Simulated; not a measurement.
Isoelectronic series with 58 electrons, all held in the configuration [Xe] 4f1 5d1 6s2, which need not be the ground one along the series. Method: scalar-relativistic Kohn-Sham, SCAN, spin-polarised, spherical densities, finite nucleus; open shells are filled with parallel spins first (spin-orbit coupling, left out, can overturn this in heavy ions); meta-GGA in the generalised Kohn-Sham scheme; Fermi nuclear charge, rms radius of each element as measured or else 0.836 A^(1/3) + 0.57 fm; computed with a radial shooting solver on a logarithmic mesh with Libxc functionals. Total energies (hartree) and orbital eigenvalues (eV):

Ce: E (hartree) -8861.6186; 5d up -3.4578; 6s down -3.5544; 6s up -4.0113
Cf40+: E (hartree) -31808.4103; 5d up -1357.905; 6s down -1037.644; 6s up -1040.133
Fm42+: E (hartree) -33451.5998; 5d up -1474.525; 6s down -1130.941; 6s up -1133.551
No44+: E (hartree) -35153.3264; 5d up -1595.740; 6s down -1228.604; 6s up -1231.443

5d up drops below 6s up between Ce and Cf40+.

Timing: 4 timed runs behind this took 0.53 to 0.77 s of wall time each, on one thread (processor not recorded).
